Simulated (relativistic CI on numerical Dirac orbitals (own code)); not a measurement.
Slater and spin-orbit integrals, Fm XXXVII

Computed by Dirac-Coulomb-Breit CI, separate exchange-only KLI orbitals for each configuration, model QED (radiative potential, 1s self-energy scaled to tabulated hydrogen-like ionisation energies), unscaled Slater integrals (own radial code, finite nucleus).

Slater integrals F^k, G^k are unscaled and averaged over j, outside the closed core [Kr] 4d10; ζ comes from projecting the Hamiltonian with its Breit term on Σ l·s of the shell.

- 4f14 5s2 5p2: F^2(5p,5p) = 182870, ζ(5p) = 670360 cm⁻¹; <r>(5p) = 0.5697, <r^2>(5p) = 0.3636 (bohr units).
- 4f14 5s 5p3: F^2(5p,5p) = 182910, G^1(5s,5p) = 232580, ζ(5p) = 668460 cm⁻¹; <r>(5s) = 0.526, <r^2>(5s) = 0.3086, <r>(5p) = 0.5695, <r^2>(5p) = 0.3634 (bohr units).
- 4f14 5s2 5p 5d: ζ(5p) = 671470, F^2(5p,5d) = 173700, G^1(5p,5d) = 215550, G^3(5p,5d) = 138050, ζ(5d) = 71976 cm⁻¹; <r>(5p) = 0.5697, <r^2>(5p) = 0.3637, <r>(5d) = 0.6123, <r^2>(5d) = 0.4219 (bohr units).

Averages of the first 10 configurations, taken without configuration mixing, which lowers the lowest level and can move excited configurations by several eV; other configurations of the list can lie among them:

| Configuration | Parity | States | Average energy above the lowest level (eV) |
| --- | --- | --- | --- |
| 4f14 5s2 5p2 | even | 15 | 165.8 |
| 4f14 5s 5p3 | odd | 40 | 334.6 |
| 4f14 5s2 5p 5d | odd | 60 | 355.1 |
| 4f14 5p4 | even | 15 | 511.6 |
| 4f14 5s2 5d2 | even | 45 | 546.7 |
| 4f14 5s 5p2 5d | even | 300 | 520.5 |
| 4f14 5s2 5p 5f | even | 84 | 529.0 |
| 4f14 5s2 5p 5g | odd | 108 | 682.0 |
| 4f14 5s 5p2 5f | odd | 420 | 694.9 |
| 4f14 5p2 5d2 | even | 675 | 879.1 |

Cost: the calculation behind this took 1.7 s (wall time) on one thread (processor not recorded).
